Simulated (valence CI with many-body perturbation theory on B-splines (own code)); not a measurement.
Values are calculated unless marked as measured or tabulated.
Run record, Lr LXXX

Method: configuration interaction combined with many-body perturbation theory (CI+MBPT): six valence electrons over a frozen Dirac-Fock core [Ar], radial functions for each j: 7 s, 7 p, 8 d, 6 f, 4 g, 1 h, with the one-electron correlation potential Σ1 (screened to all orders), the two-electron term Σ2, the three-electron term Σ3, Breit, model QED; selected single and double excitations, second order for the rest, scaled by the run's own slope (own B-spline code, finite nucleus).

Command, and the settings that its task file holds:

```sh
python run_cv.py task.json out
```

```
atom Lr  Z=103  mass_number=266  rms_radius_fm=5.9465
core [Ar]
valence 3d6
avg = 1
basis = M
breit = 1
cap = 60000
capref = 1200
cscale = 1
de = 0.0
dress = 0
eps = 2e-08
extrap = 1
h = 0.27
hh = 1
l2 = 3
lcore = 6
maxit = 60
n2 = 5
natural = 1
nlev = 35
nno = [4, 4, 5, 4, 3, 1]
nroot = 26
nsp = [3, 3, 3, 2, 1, 0]
pt2 = 1
qed = 1
rpa = 1
s1 = 1
s2 = 1
s3 = 1
screen = 1
tol = 2e-05
whole = 1
```

Problem. Roughly how long does this run take on one core of Intel(R) Xeon(R) Processor @ 2.30GHz, and how much memory?

Solution. 3.9 min on 1 thread of Intel(R) Xeon(R) Processor @ 2.30GHz, with other jobs on the host, peak memory 1.5 GiB.

Log. The first blocks belong to the next ion, which gives the ionisation energy. Fields: 2J, parity (1 odd), roots, reference size, generating configurations, candidates as configurations/state functions, variational space P, stored matrix elements, Davidson steps; e2 is the range of second-order energies in hartree. The first line gives the box (bohr), its intervals, the orbitals and the steps of their self-consistent field. Window is the range of levels sought, series limit the energy at which the first omitted orbital would enter, core excitation an estimate of the first excitation out of the core, left out the lowest levels not solved, and shifts from estimates the range by which levels moved from their first estimate, all in cm⁻¹.

```
rmax 1.4 intervals 54 orbitals 59 references ['3d6', '3d5 4s', '3d5 4p'] scf 4 t 0.7
2J=5 par=0 roots 2 ref 81 generators 3 cand 3453/45011 P 584/5998 nnz 9.7e+06 it 4
2J=5 par=0 roots 2 ref 81 generators 4 cand 2887/39094 P 2039/26430 nnz 1.6e+08 it 5
   second order: generators 4 cand 1432/18662 e2 -0.00008 -0.00002
reference levels 654, estimated 15, window 3034389 1/cm; series limit 65702710, core excitation 4108747
2J=8 par=0 roots 3 ref 77 generators 3 cand 3874/75127 P 612/11944 nnz 3.6e+07 it 5
2J=8 par=0 roots 3 ref 77 generators 4 cand 3420/65723 P 1480/29274 nnz 2e+08 it 5
   second order: generators 5 cand 5060/187825 e2 -0.00181 -0.00097
2J=4 par=0 roots 3 ref 86 generators 3 cand 3956/64551 P 729/11989 nnz 3.6e+07 it 5
2J=4 par=0 roots 3 ref 86 generators 4 cand 3409/55114 P 1758/29421 nnz 1.9e+08 it 5
   second order: generators 5 cand 4903/156534 e2 -0.00124 -0.00065
2J=0 par=0 roots 2 ref 26 generators 3 cand 3083/13845 P 2147/10946 nnz 2.4e+07 it 4
2J=0 par=0 roots 2 ref 26 generators 3 cand 1498/5417 P 2540/13114 nnz 3.3e+07 it 5
   second order: generators 5 cand 5178/47039 e2 -0.00003 -0.00003
2J=6 par=0 roots 3 ref 88 generators 2 cand 3389/74280 P 448/11974 nnz 3.9e+07 it 5
2J=6 par=0 roots 3 ref 88 generators 2 cand 3050/64882 P 1072/27994 nnz 1.8e+08 it 7
   second order: generators 3 cand 2426/48862 e2 -0.00146 -0.00137
2J=12 par=0 roots 1 ref 31 generators 1 cand 2423/48321 P 618/11929 nnz 4e+07 it 4
2J=12 par=0 roots 1 ref 31 generators 2 cand 2739/42907 P 1475/27577 nnz 1.8e+08 it 5
   second order: generators 2 cand 1882/27259 e2 -0.00037 -0.00037
2J=2 par=0 roots 2 ref 60 generators 2 cand 3317/42267 P 775/11996 nnz 3.4e+07 it 5
2J=2 par=0 roots 2 ref 60 generators 3 cand 2701/32828 P 1978/30254 nnz 1.9e+08 it 5
   second order: generators 4 cand 4038/117423 e2 -0.00007 -0.00007
2J=10 par=0 roots 1 ref 52 generators 1 cand 2490/60630 P 480/11966 nnz 4e+07 it 4
2J=10 par=0 roots 1 ref 52 generators 1 cand 2134/51200 P 1151/27380 nnz 1.8e+08 it 5
   second order: generators 2 cand 2304/40870 e2 -0.00095 -0.00095
left out: unestimated 5284698, estimated none, shifts from estimates -485 to 697
operators 2.5
```

The Davidson iterations converged.

No measured spectrum was set against this ion. As an estimate, large intervals hold to a few tenths of a per cent, small ones and those within an open d or f shell to about a per cent. Among the levels kept, up to 400 cm⁻¹ of a level comes from second order outside the variational space, and about a tenth of that is noise between levels of different J, which matters for small intervals. Only levels of the ground parity were solved; by the run's estimate the other parity begins above the list, which can be wrong where configurations are misplaced.

```
Valence energy                            : -2529.857 hartree
Ionisation energy                         : 10724 eV (NIST: 10720 ± 140 eV (theoretical))
Reference configurations for the orbitals : 3d6, 3d5 4s, 3d5 4p
Radial orbitals                           : 59
Box radius                                : 1.433 bohr
Largest variational space                 : 30254
Lowest levels                             : (3d3/2^4 3d5/2^2) J=4 0.00, (3d3/2^4 3d5/2^2) J=2 111.82, (3d3/2^4 3d5/2^2) J=0 376.37, (3d3/2^3 3d5/2^3) J=4 [a] 2612.5, (3d3/2^3 3d5/2^3) J=3 [a] 2619.9, (3d3/2^3 3d5/2^3) J=6 2683.0, (3d3/2^3 3d5/2^3) J=1 [a] 2688.8, (3d3/2^3 3d5/2^3) J=5 2695.2, (3d3/2^3 3d5/2^3) J=2 [a] 2805.2, (3d3/2^3 3d5/2^3) J=3 [b] 2820.2, (3d3/2^3 3d5/2^3) J=0 2923.2, (3d3/2^3 3d5/2^3) J=4 [b] 2997.8, (3d3/2^3 3d5/2^3) J=3 [c] 3024.3, (3d3/2^3 3d5/2^3) J=1 [b] 3028.7 × 10³ cm⁻¹
```

Levels are named by their leading jj configuration (3d3/2^4 stands for four electrons in 3d with j = 3/2), which in mixed levels can hold well under half, so a name can repeat and another be missing. Letters in brackets count levels of one name in rising energy.
